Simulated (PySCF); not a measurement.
## Spectroscopy problems

In vacuum, relativity neglected, one computed conformer, one averaged value for each set of equivalent atoms. GFN2-xTB structure; shielding tensors at PBE0/pcSseg-1 (GIAO); PySCF.

Shifts are taken against calculated references (same method and geometry level): ¹H and ¹³C vs TMS. Where no couplings were computed, multiplicities follow the n + 1 count of equivalent neighbours, and m marks all less simple cases (inequivalent or close neighbours, rings, F or P nearby). Shifts are as computed. Against solution values, carbons near 30 ppm lie about +3 ppm off and those near 130 ppm about +5 ppm; carbons on Cl a further +6 ppm. Of 1211 compounds with measured shifts, 218 miss one by over three times the rms of a fit or turn the order of signals round; such compounds aren't used in these exercises. Carbons bonded to Cl come out too deshielded. OH and NH positions are gas-phase values without hydrogen bonding to other molecules.

(1) C₆H₁₃N. ¹H NMR (400 MHz, computed): δ 2.31 (m, 1H), 1.96 (m, 2H), 1.80 (m, 2H), 1.67 (m, 1H), 1.25 (m, 2H), 1.00 (m, 1H), 0.78 (m, 2H), 0.55 (br s, 2H). ¹³C{¹H} NMR (computed): δ 55.6 (CH), 42.6 (CH2), 30.1 (CH2), 30.1 (CH2). What is it?

(2) C₇H₇ClOSi. ¹H NMR (400 MHz, computed): δ 8.83 (d, 1H), 8.24 (d, 1H), 7.98 (m, 1H), 7.91 (m, 1H), 4.65 (s, 3H). ¹³C{¹H} NMR (computed): δ 182.9 (C), 150.6 (C), 143.2 (CH), 141.0 (CH), 140.7 (CH), 140.1 (C), 135.9 (CH). Give a structure.

Answers

(1) `NC1CCCCC1`. Rings plus π bonds: 1 (1 ring in the answer). 4 carbon signals for 6 carbons: some carbons are equivalent by symmetry or fast rotation. Carbon types of the structure: 1 × CH, 5 × CH2, leaving 2 H on heteroatoms. δC 55.6: sp3 CH bonded to N; pulled downfield by the heteroatom. δC 42.6, 30.1, 30.1: sp3 CH2 in a ring; aliphatic region, no heteroatom directly attached. δH 2.31: hydrogen on an sp3 CH bonded to N; its carbon carries N, hence the downfield position. δH 0.55: hydrogen on an amine nitrogen; exchangeable; this is the value without hydrogen bonding to other molecules.

The shifts were computed for this structure.

(2) `O=C(Cl)c1ccccc1[SiH3]`. The formula gives 5 degrees of unsaturation (1 ring in the answer). 7 carbon signals for 7 carbons: no two carbons are equivalent. Carbon types of the structure: 3 × C, 4 × CH, leaving 3 H on heteroatoms. δC 182.9: carbonyl carbon. δC 150.6, 140.1: substituted aromatic carbon. δC 143.2, 141.0, 140.7, 135.9: aromatic CH. δH 8.83, 8.24, 7.98, 7.91: hydrogen on an aromatic CH.

The data come from this structure; uniqueness wasn't tested.

Time and hardware: of two timed runs behind this (PBE0/pcSseg-1 NMR shielding; inputs of 17 to 20 atoms), the shorter took 20 s of wall time and the longer 66 s, on one thread (processor not recorded).
